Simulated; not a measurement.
CH9NSSi2 can be A, `NC[SiH]([SiH3])S`, or B, `NC[SiH2]S[SiH3]`.

Program: an electronic-structure code. Geometries: PBE0-D4/def2-TZVP. ΔE: electronic, gas phase. CCSD(T)/CBS adds triple-zeta CCSD(T) − MP2 to the extrapolated MP2 energy (def2 sets, frozen cores). Functionals use def2-TZVPP. B3LYP here is the variant with VWN-RPA as its local correlation; programs differ in this. One conformer a species, not always the lowest.

Q: Which is lower in electronic energy at CCSD(T)/CBS, and by how much? (Best estimate.)

A: The calculation gave: B, by 57.3 kJ/mol.

Q: Give E(B) − E(A) in kJ/mol with ωB97M-V, MP2/def2-TZVPP, PBE0-D4, CCSD(T)/def2-TZVPP, CCSD/def2-TZVPP, B2PLYP, B3LYP-D4. (An estimate is asked.)

A: the program gave: ωB97M-V -59.9, MP2/def2-TZVPP -63.8, PBE0-D4 -50.9, CCSD(T)/def2-TZVPP -55.0, CCSD/def2-TZVPP -54.9, B2PLYP -57.2, B3LYP-D4 -54.5. None reverses the order clearly.

Largest T1 diagnostic: 0.011.

From PBE to PBE0 (25 % exact exchange), in def2-TZVPP and without D4, E(B) − E(A) moves by −3.4 kJ/mol.

Wall-clock times of runs on species here (14 atoms): PBE0-D4/def2-TZVPP single point (2 runs), 1.9 to 3 s each; PBE0-D4/def2-TZVP relaxation (2 runs), 36 to 42 s each. They ran on one NVIDIA H100 GPU, with 2 threads of AMD EPYC 7R13. The hosts and some GPUs were shared, and the program was a development build.
